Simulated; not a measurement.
`F[C@@H]1CO[C@@H](F)C1` + H₂ → `FC1CCOC1` + H–F at 600 K and 1 bar (hydrogenolysis of a C–F bond).

Calculated with an electronic-structure code (gas phase, PBE0-D4/def2-TZVP geometries, no zero-point term in ΔE). CBS: MP2 limit from def2 TZ/QZ plus the TZ coupled-cluster correction, frozen cores. This one scheme is used for every species.

```
                species  CCSD(T)/CBS energy (Eh)  H − E (kJ/mol)  S (J/(mol·K))
`F[C@@H]1CO[C@@H](F)C1`               -430.56818           329.1          427.9
                     H₂                 -1.17544            43.9          150.8
             `FC1CCOC1`               -331.36979           343.8          403.9
                    H–F               -100.39570            42.3          194.0
```

H − E and S are ideal-gas, rigid-rotor, harmonic terms from PBE0-D4/def2-TZVP, for one conformer and one mirror image of each species. For small species the MP2-based limit differs from directly extrapolated CCSD(T) by up to some mEh (0.8 for H₂); such offsets cancel only in part. 1 Eh = 2625.50 kJ/mol, R = 8.31446 J/(mol·K).

Question: By hand: ΔE, ΔH, ΔS and ΔG.

Answer: ΔE = (-331.36979) + (-100.39570) − (-430.56818) − (-1.17544) = -0.02187 Eh = -57.4 kJ/mol. Δ(H − E) = 343.8 + 42.3 − 329.1 − 43.9 = 13.1, so ΔH = -44.3 kJ/mol. ΔS = 403.9 + 194.0 − 427.9 − 150.8 = 19.2 J/(mol·K). ΔG = -44.3 − 600 × (19.2)/1000 = -55.8 kJ/mol.

Question: By hand: the equilibrium constant, and the temperature at which ΔG would vanish if ΔH and ΔS stayed fixed.

Answer: log₁₀ K = −ΔG/(RT ln 10) = 4.9. ΔH and −TΔS have one sign here, so there is no such temperature.

ΔH outweighs TΔS. A doubt of 5 kJ/mol in ΔE shifts log₁₀ K by 0.4 here. Other conformers and mirror images would add mixing entropy, several J/(mol·K) or more a flexible species. Modes under 60 cm⁻¹, often nearly free rotors, make the harmonic entropy too high. These are equilibria of isolated gas molecules and say nothing of rates. Largest T1 diagnostic: 0.012 (customary marks: 0.02 for closed shells, 0.045 for open ones).

Wall times of runs on species here (2 to 13 atoms): PBE0-D4/def2-TZVP relaxation (4 runs), 0.15 to 53 s each; PBE0-D4/def2-TZVP vibrational analysis (4 runs), 0.15 s to 5.1 min each. They ran on 2 to 4 threads of AMD EPYC 7R43 or Intel Xeon Platinum 8259CL (where recorded). Some hosts were shared, so the times are rough. The program was a development build.
